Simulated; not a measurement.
Pb3+, 79 electrons, occupied as [Xe] 4f14 5d10 6s1. Method: Dirac Kohn-Sham, PBE, spin-unpolarised, spherical densities, point nucleus; computed with a radial shooting solver on a logarithmic mesh with Libxc functionals.

Normalised radial functions P(r) = r R(r) (large component), r in bohr:

```
   r/bohr * 5p1/2, o 5d3/2, + 5d5/2 (the largest magnitude, 1.15, reaches the edge; | marks zero, & curves that meet)
 0.001982                             &*
 0.003103                             &*
 0.004817                             & *
  0.00748                             &  *
  0.01171                             &   *
  0.01818                             +o    *
  0.02823                             |+o     *
  0.04383                             |  +o *
   0.0686                           * |     +o
   0.1065                   *         |       &
   0.1654                        *    | o+
   0.2589                    &        |             *
   0.4019                   +o        |       *
   0.6241        *                    |       +o
    0.969  *                          |                      &
    1.517                   *         |                 &
    2.355                            *|      &
    3.656                             *&
    5.723                             &
```

5p1/2: eigenvalue -130.83 eV, 3 radial nodes at r = 0.0632, 0.187, 0.457 bohr, <r> = 0.912 bohr, 90 % of the charge inside 1.31 bohr. 5d3/2: eigenvalue -51.009 eV, 2 radial nodes at r = 0.180, 0.515 bohr, <r> = 1.25 bohr, 90 % of the charge inside 1.88 bohr. 5d5/2: eigenvalue -48.345 eV, 2 radial nodes at r = 0.185, 0.529 bohr, <r> = 1.29 bohr, 90 % of the charge inside 1.95 bohr.

Cost: the run behind this needed 0.19 s of wall time on one thread (processor not recorded).
